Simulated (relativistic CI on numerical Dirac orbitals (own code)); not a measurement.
What each ingredient does to the levels of Sg XXX

Base calculation: Dirac-Coulomb-Breit CI, orbitals from a KLI potential per configuration, QED by a radiative potential, unscaled Slater integrals.

Configuration list (outside the closed core [Kr] 4d10): 4f14 5s2 5p6 5d9, 4f14 5s2 5p6 5d8 5f, 4f14 5s2 5p5 5d10, 4f14 5s2 5p6 5d8 6s, 4f14 5s2 5p6 5d8 5g, 4f14 5s2 5p5 5d9 5f, 4f14 5s 5p6 5d10, 4f14 5s2 5p6 5d8 6p, 4f14 5s2 5p6 5d7 5f 6s, 4f14 5s2 5p5 5d9 5g, 4f14 5s2 5p6 5d7 6s 6p, 4f14 5s 5p6 5d9 5f, 4f14 5s2 5p6 5d8 6d, 4f14 5s2 5p5 5d9 6s, 4f14 5s2 5p6 5d7 5f 5g, 4f14 5s2 5p6 5d8 7s, 4f14 5s2 5p6 5d8 6f, 4f14 5s2 5p6 5d8 7p, 4f13 5s2 5p6 5d10, 4f14 5p6 5d10 5f, 4f14 5p6 5d10 6p, 4f14 5s2 5p6 5d7 6s2, 4f14 5s2 5p6 5d6 5f 6s2, 4f14 5s2 5p6 5d6 5g 6s2, 4f14 5s2 5p5 5d7 5f 6s2, 4f14 5p6 5d10 6s, 4f14 5p5 5d10 5f 6s. Double excitations out of closed p, d and f shells are left out; levels of such configurations are missing from the list, as are those of other unlisted configurations, and high levels can miss mixing partners.

Variants: (1) P86 correlation estimate; (2) non-relativistic limit; (3) only the first 3 configurations. Shifts of the energy above 4f14 5s2 5p6 5d9 2D_5/2, in cm⁻¹, for the lowest level and the first level of each name with at least 55 % of one term (blank where a level changes its place among those of its configuration and J or its character, or is not in the variant):

```
                       Level     Base   Δ(1)     Δ(2)   Δ(3)
     4f14 5s2 5p6 5d9 2D_5/2        0      0        0      0
     4f14 5s2 5p6 5d9 2D_3/2   209711     -2  -209711  -1783
4f14 5s2 5p6 5d8 5f 4I°_15/2  1437928  +1641   -55386   +134
4f14 5s2 5p6 5d8 5f 4H°_13/2  1449148  +1642   -61756   +931
  4f14 5s2 5p6 5d8 6s 4F_9/2  1554062  +9309  +765037       
  4f14 5s2 5p6 5d8 6s 2F_7/2  1570808  +9307                
 4f14 5s2 5p6 5d8 5f 4F°_3/2  1573926  +1640            -452
4f14 5s2 5p6 5d8 5f 4I°_11/2  1604149  +1641            +254
4f14 5s2 5p6 5d8 5f 2K°_13/2  1620088  +1641            +513
4f14 5s2 5p6 5d8 5f 2K°_15/2  1666634  +1642  -252497   +503
4f14 5s2 5p6 5d8 5f 2I°_11/2  1668055  +1646           +2965
```

At this charge energies of transitions that change n are usually good to better than 1 %, and those within a shell (Δn = 0) to a few per cent.

Ionisation energy from the two ground configurations alone: base 920.202 eV; P86 correlation estimate 922.299 eV. The NIST ASD value (theoretical) is 921 eV.

LS names give the leading component of a level, which can be under half, so a name can repeat, a term be missing and a line seem to break the LS rules.

Run times: 4 timed runs behind this took 0.26 to 11 s of wall time each, on one thread of Arm Neoverse V2. The hosts were shared, so the times are rough.
